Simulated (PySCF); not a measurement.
# Mayer bond orders and bond lengths

Species: (H2Ga-mu-OMe)2, C2H10Ga2O2.
Z-matrix (Å and degrees, PBE0-D3(BJ)/def2-SVP geometry), rows numbered from 1:
```
Ga
H   1  1.5682
H   1  1.5668  2  127.81
O   1  1.9577  2  106.73  3   137.75
C   4  1.4079  1  122.98  2   -32.46
Ga  4  1.9565  1   99.31  2   107.25
H   6  1.5673  4  112.31  1   107.58
H   6  1.5680  4  107.02  1  -107.33
O   1  1.9514  2  112.09  3  -136.00
C   9  1.4072  1  125.34  2   112.31
H   5  1.1019  4  110.20  1   -53.84
H   5  1.1046  4  111.88  1    66.81
H   5  1.1017  4  110.18  1  -172.45
H  10  1.1030  9  110.74  1     7.33
H  10  1.1032  9  110.80  1   126.76
H  10  1.1028  9  110.66  1  -112.91
```

Bond orders from the PBE0/pcSseg-1 (pcSseg-2 on Ga) density (PySCF). Isolated species at its PBE0-D3(BJ)/def2-SVP geometry (one conformer only). The calculation is non-relativistic, for gallium too.

(1) Give the Mayer order of every bond, beside its length.

(2) Sum the orders of all bonds at each heavy atom with more than one neighbour.

Answers

(1) 
```tsv
bond	length (Å)	Mayer order
Ga1–H2	1.568	0.938
Ga1–H3	1.567	0.936
Ga1–O4	1.958	0.484
Ga1–O9	1.951	0.478
O4–C5	1.408	0.888
O4–Ga6	1.957	0.485
C5–H11	1.102	0.963
C5–H12	1.105	0.949
C5–H13	1.102	0.963
Ga6–H7	1.567	0.936
Ga6–H8	1.568	0.938
Ga6–O9	1.952	0.477
O9–C10	1.407	0.889
C10–H14	1.103	0.954
C10–H15	1.103	0.953
C10–H16	1.103	0.966
```

(2) Ga1 2.836, O4 1.857, C5 3.763, Ga6 2.836, O9 1.844, C10 3.762. Orders between atoms that aren't bonded are not in these sums.

Mayer orders depend on the basis set.

These values come from a run that also computed NMR shieldings. On an Intel Xeon at 2.50 GHz with one thread, shared host with 64 logical CPUs at a one-minute load of 58, this took 2.7 min (with the writing of density and orbital grids) and 1.3 GiB of memory at its peak.
